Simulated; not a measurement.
The flerovium ion Fl18+, 96 electrons, occupied as [Hg] 5f14 6p(1/2: 1, 3/2: 1) (not the ground configuration). All-electron calculation, Dirac Kohn-Sham, relativistic LDA (MacDonald-Vosko exchange, VWN5 correlation), spin-unpolarised, spherical densities, finite nucleus; Fermi nuclear charge, rms radius 6.1 fm (estimated from 0.836 A^(1/3) + 0.57 fm). Program: a radial shooting solver on a logarithmic mesh with Libxc functionals.

Unscreened Slater integrals over Kohn-Sham orbitals (eV). Large and small components are both included.

integral          value
F0(6p3/2,6p3/2)  23.782
F2(6p3/2,6p3/2)  13.129
F0(6p3/2,5f7/2)  27.597
F2(6p3/2,5f7/2)  11.344
G2(6p3/2,5f7/2)  4.5715
G4(6p3/2,5f7/2)  3.9229
F0(6p3/2,5f5/2)  27.716
F2(6p3/2,5f5/2)  11.199
G2(6p3/2,5f5/2)  4.3318
G4(6p3/2,5f5/2)  3.7534
F0(6p3/2,6p1/2)  25.387
G2(6p3/2,6p1/2)  11.759
F0(5f7/2,5f7/2)  37.491
F2(5f7/2,5f7/2)  19.359
F4(5f7/2,5f7/2)  13.047
F6(5f7/2,5f7/2)  9.7602
F0(5f7/2,5f5/2)  37.851
F2(5f7/2,5f5/2)  19.517
F4(5f7/2,5f5/2)  13.149
G2(5f7/2,5f5/2)  19.446
G4(5f7/2,5f5/2)  13.109
G6(5f7/2,5f5/2)  9.8066
F0(5f7/2,6p1/2)  30.927
G4(5f7/2,6p1/2)  6.5839
F0(5f5/2,5f5/2)  38.224
F2(5f5/2,5f5/2)  19.698
F4(5f5/2,5f5/2)  13.273
F0(5f5/2,6p1/2)  31.095
G2(5f5/2,6p1/2)  8.0348
F0(6p1/2,6p1/2)  27.672

Time and hardware: the run behind this needed 0.19 s (wall time) on one thread (processor not recorded).
